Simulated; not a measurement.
`C[SiH2][BH][ZnH]` + CH₃SH → `S[CH2][ZnH]` + `B[SiH2]C`  (formal exchange of groups at a Zn–B bond)

Calculated with an electronic-structure code (gas phase, PBE0-D4/def2-TZVP geometries, no zero-point term in ΔE). CCSD(T)/CBS is the MP2 limit (def2-TZVPP, def2-QZVPP) plus CCSD(T) − MP2 in def2-TZVPP, frozen cores. This one scheme is used for every species. DFT in def2-TZVPP. B3LYP here is the variant with VWN-RPA as its local correlation; programs differ in this. Scalar relativity is left out up to krypton. One conformer a species, not always the lowest.

(1) Is it downhill or uphill in electronic energy at CCSD(T)/CBS, and by how much? (Estimate.)

(2) What do these levels give: PBE-D4, r2SCAN-D4, B3LYP-D4, ωB97X-V, ωB97M-V, B2PLYP, r2SCAN, HF/def2-TZVPP, MP2/def2-TZVPP, HF/def2-QZVPP, HF/CBS(def2), CCSD/CBS(def2)? (Best estimate.)

Largest T1 diagnostic among the species: 0.014.

Results:

(1) Computed: Uphill: ΔE = +0.06 eV.

(2) Computed: PBE-D4 0.13, r2SCAN-D4 0.09, B3LYP-D4 0.10, ωB97X-V 0.08, ωB97M-V 0.08, B2PLYP 0.06, r2SCAN 0.08, HF/def2-TZVPP 0.08, MP2/def2-TZVPP 0.00, HF/def2-QZVPP 0.07, HF/CBS(def2) 0.07, CCSD/CBS(def2) 0.07 eV.

Wall times of runs on species here (6 to 11 atoms): PBE-D4/def2-TZVPP single point (4 runs), 0.4 to 3.2 s each; PBE0-D4/def2-TZVP vibrational analysis (3 runs), 7.5 s to 1.9 min each. They ran on 2 to 4 threads of various Arm Neoverse and Intel Xeon processors. The hosts were shared, so the times are rough. The program was a development build.
